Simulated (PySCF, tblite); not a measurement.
Compound: C6H5F3.
Atom-mapped SMILES: `[CH2:1]=[CH:2][C:3]#[C:4][CH2:5][C:6]([F:7])([F:8])[F:9]` (hydrogens: H10, H11 on C1; H12 on C2; H13, H14 on C5)

Computed with GFN2-xTB (tblite), gas phase: nudged elastic band of 9 images (0 to 8), spring 0.2 eV/Å², climbing image at the end, force threshold 0.05 eV/Å. The top image wasn't refined or checked by frequencies; at this threshold it can lie a kcal/mol or more above the true saddle point of the method.

Path: rotation about C5–C6 (propargylic carbon, CF3 carbon), followed by the dihedral C4–C5–C6–F7.

Image 0 (start, dihedral 61°):
```
atom  x, y, z in Å
C1      3.050    0.239    0.517
C2      2.339   -0.581   -0.248
C3      0.933   -0.525   -0.348
C4     -0.264   -0.513   -0.463
C5     -1.708   -0.462   -0.570
C6     -2.276    0.647    0.302
F7     -1.821    1.859   -0.043
F8     -3.616    0.703    0.209
F9     -1.992    0.482    1.600
H10     2.581    1.004    1.113
H11     4.122    0.166    0.569
H12     2.812   -1.349   -0.847
H13    -2.151   -1.407   -0.241
H14    -2.009   -0.264   -1.603
```

Image 8 (end, 0.000 eV, dihedral 180°):
```
atom  x, y, z in Å
C1      2.988   -0.061    0.807
C2      2.321   -0.669   -0.166
C3      0.935   -0.509   -0.371
C4     -0.244   -0.399   -0.585
C5     -1.667   -0.230   -0.797
C6     -2.255    0.715    0.240
F7     -3.578    0.879    0.056
F8     -2.099    0.268    1.493
F9     -1.712    1.938    0.194
H10     2.494    0.596    1.504
H11     4.047   -0.203    0.935
H12     2.816   -1.330   -0.867
H13    -2.186   -1.189   -0.710
H14    -1.861    0.195   -1.786
```

**Question.** What do the inner images look like?

**Answer.** 
Image 1: +0.015 eV, dihedral 77°
```
atom  x, y, z in Å
C1      3.044    0.210    0.554
C2      2.332   -0.594   -0.226
C3      0.929   -0.523   -0.342
C4     -0.265   -0.503   -0.481
C5     -1.706   -0.434   -0.611
C6     -2.271    0.651    0.296
F7     -2.078    1.882   -0.198
F8     -3.599    0.514    0.461
F9     -1.730    0.637    1.520
H10     2.578    0.975    1.152
H11     4.115    0.127    0.618
H12     2.800   -1.363   -0.828
H13    -2.165   -1.385   -0.327
H14    -1.984   -0.195   -1.641
```

Image 2: +0.044 eV, dihedral 92°
```
atom  x, y, z in Å
C1      3.039    0.174    0.594
C2      2.332   -0.606   -0.215
C3      0.931   -0.522   -0.347
C4     -0.261   -0.493   -0.504
C5     -1.701   -0.406   -0.640
C6     -2.271    0.661    0.290
F7     -2.357    1.860   -0.306
F8     -3.515    0.351    0.693
F9     -1.544    0.838    1.399
H10     2.570    0.926    1.206
H11     4.109    0.082    0.668
H12     2.802   -1.362   -0.832
H13    -2.167   -1.363   -0.389
H14    -1.967   -0.142   -1.668
```

Image 3: +0.072 eV, dihedral 107°
```
atom  x, y, z in Å
C1      3.033    0.138    0.631
C2      2.331   -0.617   -0.206
C3      0.932   -0.522   -0.351
C4     -0.258   -0.488   -0.522
C5     -1.694   -0.379   -0.669
C6     -2.270    0.672    0.284
F7     -2.641    1.789   -0.361
F8     -3.369    0.221    0.912
F9     -1.416    1.054    1.240
H10     2.562    0.878    1.256
H11     4.101    0.038    0.715
H12     2.804   -1.360   -0.835
H13    -2.172   -1.338   -0.452
H14    -1.944   -0.086   -1.693
```

Image 4 (top): +0.081 eV, dihedral 122°
```
atom  x, y, z in Å
C1      3.026    0.102    0.666
C2      2.329   -0.628   -0.196
C3      0.933   -0.522   -0.353
C4     -0.256   -0.482   -0.532
C5     -1.688   -0.350   -0.697
C6     -2.268    0.681    0.277
F7     -2.911    1.671   -0.365
F8     -3.168    0.129    1.107
F9     -1.349    1.270    1.048
H10     2.553    0.830    1.304
H11     4.093   -0.007    0.759
H12     2.805   -1.358   -0.839
H13    -2.181   -1.309   -0.515
H14    -1.918   -0.027   -1.717
```

Image 5: +0.067 eV, dihedral 137°
```
atom  x, y, z in Å
C1      3.019    0.065    0.701
C2      2.326   -0.639   -0.186
C3      0.932   -0.520   -0.354
C4     -0.255   -0.471   -0.539
C5     -1.684   -0.320   -0.725
C6     -2.266    0.688    0.268
F7     -3.152    1.510   -0.320
F8     -2.922    0.082    1.269
F9     -1.346    1.476    0.834
H10     2.543    0.780    1.351
H11     4.084   -0.053    0.803
H12     2.804   -1.356   -0.842
H13    -2.191   -1.278   -0.575
H14    -1.893    0.035   -1.738
```

Image 6: +0.038 eV, dihedral 152°
```
atom  x, y, z in Å
C1      3.011    0.027    0.736
C2      2.323   -0.650   -0.176
C3      0.931   -0.516   -0.355
C4     -0.255   -0.453   -0.546
C5     -1.679   -0.290   -0.751
C6     -2.263    0.695    0.258
F7     -3.351    1.316   -0.229
F8     -2.649    0.085    1.388
F9     -1.408    1.661    0.612
H10     2.533    0.729    1.398
H11     4.074   -0.101    0.845
H12     2.803   -1.353   -0.845
H13    -2.197   -1.245   -0.630
H14    -1.874    0.096   -1.756
```

Image 7: +0.010 eV, dihedral 167°
```
atom  x, y, z in Å
C1      3.002   -0.013    0.770
C2      2.319   -0.661   -0.166
C3      0.930   -0.512   -0.357
C4     -0.253   -0.429   -0.558
C5     -1.675   -0.259   -0.777
C6     -2.260    0.702    0.248
F7     -3.496    1.100   -0.099
F8     -2.365    0.142    1.462
F9     -1.533    1.816    0.395
H10     2.522    0.675    1.445
H11     4.063   -0.152    0.888
H12     2.801   -1.350   -0.848
H13    -2.199   -1.214   -0.681
H14    -1.859    0.154   -1.773
```

The largest changes of bonds and angles from start to top: C5–C6 1.521 → 1.532 Å, C6–F7 1.339 → 1.344 Å, C6–F9 1.339 → 1.337 Å, C3–C4–C5 178.1 → 176.1°, C5–C6–F9 112.7 → 113.8°, C2–C3–C4 177.8 → 176.8°. GFN2-xTB torsional profiles can miss by a kcal/mol or more and can put conformers in the wrong order.

**Question.** What do single points at PBE0/pcSseg-1 (PySCF, no dispersion term) give on some images?

**Answer.** 
```
image  GFN2-xTB E (eV)  DFT E (eV)  HOMO (eV)  LUMO (eV)  dipole (D)
    0            0.000       0.000      -7.21      -0.99        2.14
    2            0.044       0.089      -7.19      -0.98        2.10
    4            0.081       0.163      -7.17      -0.97        2.08
    6            0.038       0.076      -7.19      -0.98        2.11
    8            0.000       0.001      -7.21      -0.99        2.13
```

Energies count from image 0 at each level. At the GFN2-xTB top the DFT energy is 3.7 kcal/mol against 1.9; the geometries weren't optimised at the DFT level.

What follows is the cost of the whole band run. Time: 6.9 s wall; peak memory 0.18 GiB. Hardware: one thread, Intel Xeon at 2.50 GHz (x86_64), on a shared host.
